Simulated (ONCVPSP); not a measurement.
**Cutoff test, chromium (Cr), ONCV**

ONCVPSP 4.0.1 input, shortened (lines: element, Z, core and valence counts, functional; n l f; lmax; l rc ep ncon nbas qcut; lloc lpopt rc5 dvloc0; l nproj debl; icmod fcfact rcfact), LDA (Perdew-Wang 92), scalar-relativistic:

```
  Cr 24.00    3    4  -001012      upf
    1    0    2.00
    2    0    2.00
    2    1    6.00
    3    0    2.00
    3    1    6.00
    3    2    5.00
    4    0    1.00
    2
    0    1.40    0.00    4    8    9.60
    1    1.00    0.00    3    7    6.60
    2    2.00    0.00    4    8    7.70
    4    5    0.85    0.00
    0    2    3.20
    1    2    2.80
    2    2    0.70
    0    0.00    0.00
```

Problem. For each optimised wave give the share of its norm inside rc, the residual kinetic energy above qcut (Ha) and the cutoffs (Ha) for errors of 10, 1, 0.1 and 0.01 mHa per electron.

Solution.

```csv
wave,norm inside rc,residual KE,10 mHa,1 mHa,0.1 mHa,0.01 mHa
3s,0.917,2.6e-07,21.7,29.4,35.4,40.0
4s,0.032,1.5e-07,6.6,23.8,31.9,37.7
3p,0.592,3.2e-03,19.2,25.6,69.7,133.8
p projector 2,0.040,8.6e-04,15.5,21.5,35.1,80.5
3d,0.774,7.6e-06,19.6,23.4,26.4,30.6
d projector 2,0.159,1.8e-05,19.6,24.1,27.3,32.0
```

The occupied waves need 29 Ha and 70 Ha for 1 and 0.1 mHa. 1 of 4 tests not solved or not reliable.

The ONCVPSP run behind this took 2.9 s of wall time on one thread (processor not recorded). The command was `oncvpsp.x < Cr.dat > Cr.out`.
